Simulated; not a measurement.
The same redistribution along the group Mg, Zn, Cd.

Calculated with an electronic-structure code (gas phase, PBE0-D4/def2-TZVP geometries, no zero-point term in ΔE). CCSD(T)/CBS adds triple-zeta CCSD(T) − MP2 to the extrapolated MP2 energy (def2 sets, frozen cores). Functionals use def2-TZVPP. Elements past krypton have def2 core potentials. For Cd, Mg, Sc outer-core shells are correlated without core-valence functions, which leaves a few kJ/mol of doubt a bond. Scalar relativity is left out up to krypton. Each species was taken in one conformer, which may not be the lowest.

```json
{"reaction": "`C[O][Mg][NH2]` + `[NH2][Sc]([OH])[OH]` → `[NH2][Mg][NH2]` + `C[O][Sc]([OH])[OH]`", "LDA (SPW92) (kJ/mol)": "-18", "B97M-V (kJ/mol)": "-14", "CCSD(T)/def2-SVP (kJ/mol)": "-22", "CCSD(T)/CBS(def2) (kJ/mol)": "-13"}
{"reaction": "`C[O][Zn][NH2]` + `[NH2][Sc]([OH])[OH]` → `[NH2][Zn][NH2]` + `C[O][Sc]([OH])[OH]`", "LDA (SPW92) (kJ/mol)": "-66", "B97M-V (kJ/mol)": "-56", "CCSD(T)/def2-SVP (kJ/mol)": "-66", "CCSD(T)/CBS(def2) (kJ/mol)": "-61"}
{"reaction": "`C[O][Cd][NH2]` + `[NH2][Sc]([OH])[OH]` → `[NH2][Cd][NH2]` + `C[O][Sc]([OH])[OH]`", "LDA (SPW92) (kJ/mol)": "-72", "B97M-V (kJ/mol)": "-60", "CCSD(T)/def2-SVP (kJ/mol)": "-83", "CCSD(T)/CBS(def2) (kJ/mol)": "-68"}
```

Largest T1 diagnostic: 0.016, for `C[O][Zn][NH2]`.

Wall times of runs on species here (7 to 10 atoms): PBE0-D4/def2-TZVPP single point (8 runs), 0.9 to 3.2 s each; CCSD(T)/def2-TZVPP single point (6 runs), 24 s to 4.7 min each. They ran on 2 to 4 threads of various AMD EPYC and Arm Neoverse processors (where recorded). Some hosts were shared, and the program was a development build.
